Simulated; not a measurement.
Someone proposes this structure and relaxes it. [O2Si]− (intended: bonds O1–Si2, Si2–O3), all coordinates scaled by 1.25.

```xyz
3

O      1.7666    -0.2739     0.0291
Si     0.0028     0.5298     0.0016
O     -1.7694    -0.2559    -0.0308
```
Charge -1, spin multiplicity 2.

Problem. Does this structure survive relaxation with r2SCAN0/def2-TZVPD, unrestricted, and what comes out?

Solution. After 7 energy evaluations the energy has fallen by 356.0 kJ/mol and the intended bonds are there. The end point (C2v): minimum.

Final geometry:
```xyz
3

O      1.4407    -0.1904     0.0238
Si     0.0019     0.3661     0.0011
O     -1.4426    -0.1757    -0.0250
```

At the end point <S²> = 0.76. Bonds are judged by distance (1.2 times the sum of covalent radii, 1.32 for bridging hydrogen, 1.5 where pieces are held stiffly; atoms across a flat four-ring of two O, N, S or halogen bridges, and doubly bridged s-block atoms, are not joined).
